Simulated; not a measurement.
Au(tfac)(C3H6) (C₈H₁₀AuF₃O₂), relaxed as a singlet with RKS PBE-D4/def2-SVP, starting from the GFN2-xTB geometry. Force threshold 0.03 eV/Å.

In the def2 sets Au takes a core potential; there is no spin–orbit coupling.

Start:

```xyz
24

Au   -0.489   -1.116    0.270
O    -0.835    1.029   -0.098
C    -0.055    1.833   -0.651
C    -0.519    3.258   -0.814
C     1.232    1.544   -1.153
C     1.849    0.312   -1.120
C     3.261    0.307   -1.748
F     4.093    1.148   -1.105
F     3.238    0.718   -3.030
F     3.835   -0.893   -1.735
O     1.466   -0.795   -0.670
H    -1.499    3.383   -0.362
H    -0.574    3.504   -1.872
H     0.191    3.935   -0.346
H     1.778    2.359   -1.603
C    -0.981   -3.006    0.943
C    -2.040   -2.129    1.215
C    -2.347   -1.640    2.601
H    -0.345   -3.335    1.751
H    -1.051   -3.698    0.118
H    -2.900   -2.151    0.555
H    -2.742   -0.627    2.576
H    -3.106   -2.283    3.047
H    -1.462   -1.657    3.231
```

```tsv
step	energy (eV)	largest force component (eV/Å)	SCF passes
1	-24361.4452	1.369	26
2	-24361.6310	0.419	24
3	-24361.6491	0.110	25
4	-24361.6500	0.029	25
```

Force components are those of the run's own axes.

End:

Cartesian coordinates in Å:
```
Au -0.486 -1.106 0.256
O -0.820 1.023 -0.110
C -0.038 1.859 -0.672
C -0.557 3.278 -0.795
C 1.258 1.577 -1.181
C 1.886 0.324 -1.149
C 3.309 0.269 -1.764
F 4.148 1.103 -1.100
F 3.285 0.671 -3.059
F 3.825 -0.966 -1.719
O 1.468 -0.784 -0.687
H -1.550 3.358 -0.317
H -0.640 3.565 -1.864
H 0.144 3.994 -0.320
H 1.813 2.408 -1.638
C -0.964 -3.025 0.940
C -2.052 -2.135 1.229
C -2.377 -1.641 2.620
H -0.286 -3.346 1.752
H -1.027 -3.719 0.084
H -2.913 -2.153 0.533
H -2.807 -0.620 2.597
H -3.135 -2.306 3.090
H -1.483 -1.627 3.275
```

By distances, no bond broke or formed. The bond that changes most is C16–C17, from 1.40 to 1.44 Å (atoms count from 1).

No frequencies were taken in this run, so the end may be a saddle point.

It took 28 s on 6 threads of Intel Xeon on a shared host.
